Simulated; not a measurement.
`CCB(Cl)Cl` and `ClBCl` differ in one atom or group.

PBE0-D4/def2-TZVP geometries, multiplicity 1. Each molecule was computed in one conformer, which needn't be the lowest.

```tsv
property	`CCB(Cl)Cl`
HOMO–LUMO gap (B3LYP/def2-TZVPP) / eV	7.26
HOMO energy (PBE/def2-TZVPP) / eV	-7.47
HOMO energy (PBE0/def2-TZVPP) / eV	-8.87
HOMO energy (ωB97M-V/def2-TZVPP) / eV	-11.14
HOMO–LUMO gap (ωB97M-V/def2-TZVPP) / eV	12.06
LUMO energy (PBE/def2-TZVPP) / eV	-2.13
```

(1) What does the change do to each property? (Estimate.)

Answers

(1) Computed: 
| property | `ClBCl` | shift |
| --- | --- | --- |
| HOMO–LUMO gap (B3LYP/def2-TZVPP) / eV | 7.08 | -0.18 |
| HOMO energy (PBE/def2-TZVPP) / eV | -7.83 | -0.36 |
| HOMO energy (PBE0/def2-TZVPP) / eV | -9.25 | -0.38 |
| HOMO energy (ωB97M-V/def2-TZVPP) / eV | -11.51 | -0.37 |
| HOMO–LUMO gap (ωB97M-V/def2-TZVPP) / eV | 11.88 | -0.18 |
| LUMO energy (PBE/def2-TZVPP) / eV | -2.69 | -0.56 |

With PBE0 the HOMO falls by 0.38 eV and the LUMO falls by 0.56 eV, so the gap narrows by about 0.18 eV. PBE moves the HOMO by -0.36 eV and ωB97M-V by -0.37 eV. The zero-point energy changes by -149.7 kJ/mol with -18 modes.

B3LYP here is the variant with VWN-RPA as its local correlation; programs differ in this.

Positive LUMOs are unbound, so they and the gaps depend on the basis.

Wall-clock times of runs on species here (4 to 10 atoms): PBE0-D4/def2-TZVPP single point (2 runs), 1.1 to 3.2 s each; B97M-V/def2-TZVPP single point (2 runs), 2.6 to 8.5 s each; PBE0-D4/def2-TZVP relaxation (2 runs), 8 to 32 s each; PBE0-D4/def2-TZVP vibrational analysis (2 runs), 13 s to 2.4 min each. They ran on 2 to 4 threads of AMD EPYC 7R13 or Arm Neoverse V1. The hosts were shared with other jobs. The program was a development build.
